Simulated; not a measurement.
`[CH3][Zn][N]([SiH3])[SiH3]` + PH₃ → `[CH3][Zn][PH2]` + `[SiH3]N[SiH3]`  (ligand exchange at a Zn–N bond)

Calculated with an electronic-structure code (gas phase, PBE0-D4/def2-TZVP geometries, no zero-point term in ΔE). CCSD(T)/CBS adds triple-zeta CCSD(T) − MP2 to the extrapolated MP2 energy (def2 sets, frozen cores). This one scheme is used for every species. Functionals use def2-TZVPP. B3LYP here is the variant with VWN-RPA as its local correlation; programs differ in this. Scalar relativity is left out up to krypton. Each species was taken in one conformer, which may not be the lowest.

```json
{"level": "LDA (SPW92)", "ΔE (kcal/mol)": "-2.2", "difference from CCSD(T)/CBS": "-2.3"}
{"level": "PBE-D4", "ΔE (kcal/mol)": "-2.4", "difference from CCSD(T)/CBS": "-2.5"}
{"level": "B3LYP-D4", "ΔE (kcal/mol)": "-0.8", "difference from CCSD(T)/CBS": "-0.9"}
{"level": "r2SCANh-D4", "ΔE (kcal/mol)": "-1.0", "difference from CCSD(T)/CBS": "-1.1"}
{"level": "ωB97M-V", "ΔE (kcal/mol)": "-1.2", "difference from CCSD(T)/CBS": "-1.3"}
{"level": "PBE-QIDH", "ΔE (kcal/mol)": "-0.9", "difference from CCSD(T)/CBS": "-1.0"}
{"level": "PBE", "ΔE (kcal/mol)": "-3.5", "difference from CCSD(T)/CBS": "-3.6"}
{"level": "revPBE", "ΔE (kcal/mol)": "-4.0", "difference from CCSD(T)/CBS": "-4.1"}
{"level": "BLYP", "ΔE (kcal/mol)": "-2.8", "difference from CCSD(T)/CBS": "-2.9"}
{"level": "r2SCANh", "ΔE (kcal/mol)": "-1.4", "difference from CCSD(T)/CBS": "-1.5"}
{"level": "r2SCAN0", "ΔE (kcal/mol)": "-1.8", "difference from CCSD(T)/CBS": "-1.9"}
{"level": "HF/def2-SVP", "ΔE (kcal/mol)": "0.3", "difference from CCSD(T)/CBS": "0.2"}
{"level": "MP2/def2-SVP", "ΔE (kcal/mol)": "4.8", "difference from CCSD(T)/CBS": "4.7"}
{"level": "SCS-MP2/def2-QZVPP", "ΔE (kcal/mol)": "1.5", "difference from CCSD(T)/CBS": "1.4"}
{"level": "MP2/CBS(def2)", "ΔE (kcal/mol)": "0.5", "difference from CCSD(T)/CBS": "0.4"}
{"level": "CCSD/CBS(def2)", "ΔE (kcal/mol)": "-0.3", "difference from CCSD(T)/CBS": "-0.4"}
{"level": "CCSD(T)/CBS", "ΔE (kcal/mol)": "0.1", "difference from CCSD(T)/CBS": "0"}
```

Largest T1 diagnostic among the species: 0.014.

At CCSD(T), def2-SVP lies +4.6 kcal/mol from the extrapolated value and def2-TZVPP +1.4 kcal/mol. In def2-TZVPP, CCSD(T) changes the Hartree–Fock value by +2.9 kcal/mol (the triples alone add +0.4 kcal/mol) and MP2 changes it by +3.3 kcal/mol.

CCSD(T)/CBS has its own doubt, a few kJ/mol, so smaller differences from it don't rank the levels.

Wall-clock times of runs on species here (4 to 14 atoms): CCSD(T)/def2-SVP single point (2 runs), 0.2 to 3.7 s each on 2 threads; r2SCANh-D4/def2-TZVPP single point (4 runs), 1.4 to 7.5 s each on 2 threads, plus one NVIDIA H100 GPU for one of the runs; wB97M-V/def2-TZVPP single point (4 runs), 2.8 to 17 s each on 2 threads, plus one NVIDIA H100 GPU for one of the runs; PBE0-D4/def2-TZVP vibrational analysis (4 runs), 8.5 s to 2.8 min each on 2 threads, plus one NVIDIA H100 GPU for one of the runs. They ran on AMD EPYC 7R13 or Arm Neoverse V1 (where recorded). Some hosts and some GPUs were shared, so the times are rough. The program was a development build.
